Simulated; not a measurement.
Relaxation of MoH6 (start shape: trigonal prismatic). Method: Hartree-Fock/def2-TZVP with def2 ECPs, restricted.

Input:
```yaml
crystal:
  periodic: [false, false, false]
  atoms:
    - { symbol: Mo, position_ang: [0.0, 0.0, 0.0] }
    - { symbol: H, position_ang: [1.3525, 0.0, 1.1757] }
    - { symbol: H, position_ang: [-0.6763, 1.1713, 1.1757] }
    - { symbol: H, position_ang: [-0.6763, -1.1713, 1.1757] }
    - { symbol: H, position_ang: [1.3525, 0.0, -1.1757] }
    - { symbol: H, position_ang: [-0.6763, 1.1713, -1.1757] }
    - { symbol: H, position_ang: [-0.6763, -1.1713, -1.1757] }
basis:
  gaussian: { orbitals: def2-TZVP }
hamiltonian:
  xc: hf
magnetization:
  spin_polarized: false
relax:
  f_tol: 0.004
  max_steps: 150
  escape_saddle: false
```

Output:

```
[...]
integrals: 0.02 GiB planned
721 factors; integrals over basis functions are off by at most 2.2e-4 eV
mean field: 0.12 GiB planned
mean field evaluation 1: about -1923.1169 eV, gradient 3.0e1 eV
mean field evaluation 2: about -1923.1195 eV, gradient 3.0e1 eV
mean field evaluation 4: about -1925.3427 eV, gradient 2.0e0 eV
mean field evaluation 8: about -1925.3591 eV, gradient 3.0e-4 eV
mean field -1925.35909673 eV, -70.7556417497 hartree, gradient 1.0e-5 eV, S^2 0.000000; 0 other end points of the search recorded, 0 dependent functions left out
the calculation of the forces begins
reference -1925.35909673 eV, -70.7556417497 hartree; 10, 10 occupied and 66, 66 virtual orbitals, 721 factors
relax step   1: F+E_penalty+E_count = -1925.35909673 eV  Δ(F+E_penalty+E_count) = +0.000e0 eV  max|allowed force component| = 1.003e0 eV/Å  Δτ_max = 0.0000 Å  (37 SCF iters, accepted)
these checks for a lower state are left out or cut short: starts, cluster_reference, orbital_swaps, neighbouring_geometries, increment
integrals: 0.02 GiB planned
721 factors; integrals over basis functions are off by at most 4.4e-4 eV
mean field: 0.12 GiB planned
mean field evaluation 16: about -1925.1483 eV, gradient 2.8e1 eV
mean field -1925.52723700 eV, -70.7618207906 hartree, gradient 3.1e-5 eV, S^2 0.000000; 0 other end points of the search recorded, 0 dependent functions left out
the calculation of the forces begins
reference -1925.52723700 eV, -70.7618207906 hartree; 10, 10 occupied and 66, 66 virtual orbitals, 721 factors
relax step   2: F+E_penalty+E_count = -1925.52723700 eV  Δ(F+E_penalty+E_count) = -1.681e-1 eV  max|allowed force component| = 1.054e0 eV/Å  Δτ_max = 0.1946 Å  (30 SCF iters, accepted)
these checks for a lower state are left out or cut short: starts, cluster_reference, orbital_swaps, neighbouring_geometries, increment
integrals: 0.02 GiB planned
721 factors; integrals over basis functions are off by at most 3.5e-4 eV
mean field: 0.12 GiB planned
mean field -1925.79596424 eV, -70.7716963344 hartree, gradient 1.7e-5 eV, S^2 0.000000; 0 other end points of the search recorded, 0 dependent functions left out
the calculation of the forces begins
reference -1925.79596424 eV, -70.7716963344 hartree; 10, 10 occupied and 66, 66 virtual orbitals, 721 factors
relax step   3: F+E_penalty+E_count = -1925.79596424 eV  Δ(F+E_penalty+E_count) = -2.687e-1 eV  max|allowed force component| = 1.249e-1 eV/Å  Δτ_max = 0.0638 Å  (30 SCF iters, accepted)
these checks for a lower state are left out or cut short: starts, cluster_reference, orbital_swaps, neighbouring_geometries, increment
integrals: 0.02 GiB planned
721 factors; integrals over basis functions are off by at most 3.4e-4 eV
mean field: 0.12 GiB planned
mean field evaluation 32: about -1925.7993 eV, gradient 1.4e-2 eV
mean field -1925.80121633 eV, -70.7718893450 hartree, gradient 2.9e-5 eV, S^2 0.000000; 0 other end points of the search recorded, 0 dependent functions left out
the calculation of the forces begins
reference -1925.80121633 eV, -70.7718893450 hartree; 10, 10 occupied and 66, 66 virtual orbitals, 721 factors
relax step   4: F+E_penalty+E_count = -1925.80121633 eV  Δ(F+E_penalty+E_count) = -5.252e-3 eV  max|allowed force component| = 2.960e-2 eV/Å  Δτ_max = 0.0299 Å  (26 SCF iters, accepted)
these checks for a lower state are left out or cut short: starts, cluster_reference, orbital_swaps, neighbouring_geometries, increment
integrals: 0.02 GiB planned
721 factors; integrals over basis functions are off by at most 3.4e-4 eV
mean field: 0.12 GiB planned
mean field -1925.80219240 eV, -70.7719252151 hartree, gradient 3.6e-5 eV, S^2 0.000000; 0 other end points of the search recorded, 0 dependent functions left out
the calculation of the forces begins
reference -1925.80219240 eV, -70.7719252151 hartree; 10, 10 occupied and 66, 66 virtual orbitals, 721 factors
relax step   5: F+E_penalty+E_count = -1925.80219240 eV  Δ(F+E_penalty+E_count) = -9.761e-4 eV  max|allowed force component| = 2.907e-3 eV/Å  Δτ_max = 0.0114 Å  (26 SCF iters, accepted)
integrals: 0.02 GiB planned
721 factors; integrals over basis functions are off by at most 3.4e-4 eV
mean field: 0.12 GiB planned
mean field -1925.80219240 eV, -70.7719252151 hartree, gradient 3.6e-5 eV, S^2 0.000000; 1 other end points of the search recorded, 0 dependent functions left out
the calculation of the forces begins
reference -1925.80219240 eV, -70.7719252151 hartree; 10, 10 occupied and 66, 66 virtual orbitals, 721 factors
Total energy: -1925.80219240 eV, -70.7719252151 hartree
Atom 0 at    -0.000026     0.000000     0.000000 Å, force    -0.000051    -0.000000    -0.000000 eV/Å
Atom 1 at     1.346044    -0.000000     1.038854 Å, force    -0.002907     0.000000    -0.000730 eV/Å
Atom 2 at    -0.673066     1.165735     1.038845 Å, force     0.001466    -0.002527    -0.000730 eV/Å
Atom 3 at    -0.673066    -1.165735     1.038845 Å, force     0.001466     0.002527    -0.000730 eV/Å
Atom 4 at     1.346044    -0.000000    -1.038854 Å, force    -0.002907     0.000000     0.000730 eV/Å
Atom 5 at    -0.673066     1.165735    -1.038845 Å, force     0.001466    -0.002527     0.000730 eV/Å
Atom 6 at    -0.673066    -1.165735    -1.038845 Å, force     0.001466     0.002527     0.000730 eV/Å
Dipole moment:    -0.000001    -0.000000     0.000000 e Å
```

Vibrations at the relaxed geometry, end of the output:

```
WARN: phonons: modes at or below zero, which the zero-point energy, F, S and C_V leave out: 3, the lowest at -1074.94 cm⁻¹ …
Total energy: -1925.80219278 eV, -70.7719252291 hartree
Atom 0 at    -0.000026     0.000000     0.000000 Å, force    -0.000053     0.000000     0.000000 eV/Å
Atom 1 at     1.346044     0.000000     1.038854 Å, force    -0.002906    -0.000000    -0.000729 eV/Å
Atom 2 at    -0.673066     1.165735     1.038845 Å, force     0.001466    -0.002527    -0.000730 eV/Å
Atom 3 at    -0.673066    -1.165735     1.038845 Å, force     0.001466     0.002527    -0.000730 eV/Å
Atom 4 at     1.346044     0.000000    -1.038854 Å, force    -0.002906    -0.000000     0.000729 eV/Å
Atom 5 at    -0.673066     1.165735    -1.038845 Å, force     0.001466    -0.002527     0.000730 eV/Å
Atom 6 at    -0.673066    -1.165735    -1.038845 Å, force     0.001466     0.002527     0.000730 eV/Å
Dipole moment:    -0.000001     0.000000    -0.000000 e Å
Vibrations: -1074.94 -461.94 -461.93 413.95 413.99 791.32 791.33 854.05 1080.36 1949.10 1949.11 1989.69 1989.69 2034.75 2100.91 cm⁻¹, zero-point energy 1.014081 eV
```

Outcome: the intended bonds are there, in a shape that is trigonal prismatic; saddle of order 3, 1075i, 462i, 462i cm⁻¹. The symmetry of the start probably held the run here. Following the imaginary modes down leads 138.7 kJ/mol lower, to a minimum (same bonds, six-coordinate with largest angles of 117° and 117°; C3v). Another start of this set ends 12.49 kJ/mol lower than that end (six-coordinate with largest angles of 166° and 163°, with two short H···H contacts, one of 0.78 Å, so a dihydride with two H₂ ligands; C1). Bonds are judged by distance (1.2 times the sum of covalent radii, 1.32 for bridging hydrogen, 1.5 where pieces are held stiffly; atoms across a flat four-ring of two O, N, S or halogen bridges, and doubly bridged s-block atoms, are not joined).
